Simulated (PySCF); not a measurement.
Numbering as in the mapped SMILES `[CH3:1][CH2:2][Si:3]([F:4])([O:5][CH3:6])[O:7][CH3:8]` (H(Xn): hydrogen on atom n).

Theory: GFN2-xTB geometry, σ from GIAO-PBE0/pcSseg-1, in PySCF (single conformer, no solvent model, non-relativistic Hamiltonian, averaged over atoms made equivalent by symmetry, fast rotation or ring inversion).

Chemical shifts δ = σref − σ; ¹³C (186.93 ppm) and ¹H (31.72 ppm) and ²⁹Si (349.16 ppm) vs TMS; ¹⁹F (170.95 ppm) vs CFCl3; H2O for ¹⁷O (336.08 ppm), all at this level.

```csv
atoms,nucleus,count,Hirshfeld charge,δ (ppm)
C1,¹³C,1,-0.12,?
Si3,²⁹Si,1,0.53,-49.4
F4,¹⁹F,1,-0.22,-156.4
O5/O7,¹⁷O,2,-0.23,25.9
H(C2),¹H,2,0.04,?
C2,¹³C,1,-0.16,?
H(C6)/H(C8),¹H,6,0.05,3.92
H(C1),¹H,3,0.04,0.97
C6/C8,¹³C,2,-0.03,52.9
```

Estimate the values marked ?.

Results:


- C1: 8.7 ppm, methyl carbon; aliphatic region, no heteroatom directly attached
- C2: 6.5 ppm, sp3 CH2 bonded to Si; an electropositive neighbour leaves it electron-rich and shielded
- H(C2): 0.59 ppm, hydrogen on an sp3 CH2 bonded to Si; an electropositive neighbour shields it, as in TMS itself

Shifts are as computed. Against solution values, carbons near 30 ppm lie about +3 ppm off and those near 130 ppm about +5 ppm. Of 1211 compounds with measured shifts, 218 miss one by over three times the rms of a fit or turn the order of signals round; such compounds aren't used in these exercises. Unscaled 19F shifts against computed CFCl3 carry errors that often reach 10 to 50 ppm. Experimental scales use liquid or dissolved standards, which lie at an offset from isolated H2O (liquid H2O: subtract about 36 ppm).

Run time: the PBE0/pcSseg-1 NMR shielding run behind this (19 atoms in its input) took 48 s on one thread of Arm Neoverse V1, with a peak memory of 0.88 GiB. The host was shared with other jobs.
